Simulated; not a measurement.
Program: an electronic-structure code. Geometries: PBE0-D4/def2-TZVP. ΔE: electronic, gas phase. CBS: MP2 limit from def2 TZ/QZ plus the TZ coupled-cluster correction, frozen cores. Functionals use def2-TZVPP. B3LYP here is the variant with VWN-RPA as its local correlation; programs differ in this. HSE06 is defined as in plane-wave codes. For Br, Ge outer-core shells are correlated without core-valence functions, which leaves a few kJ/mol of doubt a bond. Scalar relativity is left out up to krypton. Each species was taken in one conformer, which may not be the lowest.

Consider the redistribution: `C[SiH2]Br` + `Cl[SiH2][NH][GeH3]` → `C[SiH2][NH][GeH3]` + `Cl[SiH2]Br`.

| level | ΔE (kcal/mol) | difference from CCSD(T)/CBS |
| --- | --- | --- |
| revPBE-D4 | 5.3 | -0.4 |
| r2SCAN-D4 | 5.7 | 0.0 |
| B3LYP-D4 | 5.7 | 0.0 |
| HSE06-D4 | 5.7 | 0.0 |
| BHLYP-D4 | 5.9 | 0.2 |
| CAM-B3LYP-D4 | 5.8 | 0.1 |
| BLYP | 5.5 | -0.2 |
| r2SCAN0 | 5.8 | 0.1 |
| BHLYP | 5.8 | 0.1 |
| CAM-B3LYP | 5.8 | 0.1 |
| LC-ωPBE | 5.7 | 0.0 |
| RPA@PBE/def2-TZVPP | 5.4 | -0.3 |
| CCSD/def2-SVP | 5.8 | 0.1 |
| CCSD/def2-TZVPP | 5.7 | 0.0 |
| MP2/CBS(def2) | 5.8 | 0.1 |
| CCSD/CBS(def2) | 5.8 | 0.1 |
| CCSD(T)/CBS | 5.7 | 0 |

Problem. What do rigid-rotor, harmonic-oscillator terms from PBE0-D4/def2-TZVP frequencies (298.15 K, 1 bar) make of the CCSD(T)/CBS value? (Best estimate.)

Solution. The program gave: ΔZPE = -0.3 kcal/mol, ΔH = +5.5 kcal/mol, ΔS = 9 J/(mol·K), ΔG = +4.9 kcal/mol. Modes under 50 cm⁻¹ make the entropy rough.

Largest T1 diagnostic among the species: 0.011.

Leaving LDA and LC-ωPBE aside and taking each functional with its dispersion term where it has one, the values, not all of them listed here, spread over 0.7 kcal/mol, from B97M-V to BHLYP-D4.

CCSD(T)/CBS has its own doubt, a few kJ/mol and more with outer-core shells, so smaller differences from it don't rank the levels.

Wall-clock times of runs on species here (5 to 13 atoms): revPBE-D4/def2-TZVPP single point (4 runs), 0.85 to 2.4 s each; PBE0-D4/def2-TZVPP single point (4 runs), 1.2 to 3.7 s each; BHLYP-D4/def2-TZVPP single point (4 runs), 1.2 to 4 s each; B3LYP-D4/def2-TZVPP single point (4 runs), 1.9 to 6 s each; B97M-V/def2-TZVPP single point (4 runs), 3.5 to 11 s each; CCSD(T)/def2-TZVPP single point (4 runs), 11 s to 4.4 min each. They ran on 2 to 4 threads of Arm Neoverse V1 or Arm Neoverse V2 (where recorded). Some hosts were shared with other jobs. The program was a development build.
